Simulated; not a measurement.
Input (PBE/def2-TZVPD):

Input:
```yaml
crystal:
  periodic: [false, false, false]
  atoms:
    - {symbol: C, position_ang: [-0.55605097, 0.18033122, 0.03102555]}
    - {symbol: N, position_ang: [0.60071743, -0.32134114, -0.04481058]}
    - {symbol: H, position_ang: [-1.42101256, -0.48252082, -0.00491200]}
    - {symbol: H, position_ang: [-0.76996694, 1.24934935, 0.13218350]}
    - {symbol: H, position_ang: [1.32226330, 0.40057215, 0.00024922]}
basis:
  gaussian:
    orbitals: def2-TZVPD
hamiltonian:
  xc: {name: PBE}
total_charge: 1
magnetization: {spin_polarized: true, initial_magnetization: 1}
```

Output:

```
Functional definition: PBE
integrals: 0.02 GiB planned
506 factors; their error is unknown
mean field: 0.25 GiB planned
mean field evaluation 1: about -2551.9709 eV, gradient 5.0e1 eV
mean field evaluation 2: about -2533.1048 eV, gradient 7.4e1 eV
mean field evaluation 4: about -2562.1949 eV, gradient 4.2e0 eV
mean field evaluation 8: about -2562.2828 eV, gradient 1.5e-1 eV
mean field evaluation 16: about -2562.2621 eV, gradient 1.4e-4 eV
mean field -2562.26213511 eV, -94.1613967016 hartree, gradient 5.1e-5 eV, S^2 0.756765; 0 other end points of the search recorded, 0 dependent functions left out
reference -2562.26216276 eV, -94.1613977178 hartree; 8, 7 occupied and 93, 94 virtual orbitals, 506 factors
Total energy: -2562.26216276 eV, -94.1613977178 hartree
```

This state (charge 1, doublet) is run at the relaxed geometry of the species with charge 0 and multiplicity 1.
